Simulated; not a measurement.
Results of a calculation; reference values are marked as such.
Q: Coulomb parameter of the 4f shell of the europium ion Eu+ in the model configuration [Xe] 4f5.5 5d1.5 6s1, as a second difference U = [E(n + 0.5) + E(n - 0.5) - 2 E(n)] / (0.5)^2 with all orbitals relaxed. "Bare": the charge of the atom changes with n. "Screened": the 5d shell takes up the change at fixed total charge, which measures U(4f,4f) + U(5d,5d) - 2 U(4f,5d). Level of theory: Dirac Kohn-Sham, PBE, spin-unpolarised, spherical densities, finite nucleus; open shells are shared between the two j in proportion to 2j + 1; Fermi nuclear charge, rms radius 5.1115 fm (a radial shooting solver on a logarithmic mesh with Libxc functionals). Estimate both.

A: U(bare) = 15.802 eV, U(screened by 5d) = 5.304 eV, against the Slater integral F0(4f,4f) = 29.189 eV with frozen orbitals.

Time and hardware: 5 timed runs behind this took 0.27 to 0.3 s of wall time each (median 0.28 s), on one thread (processor not recorded).
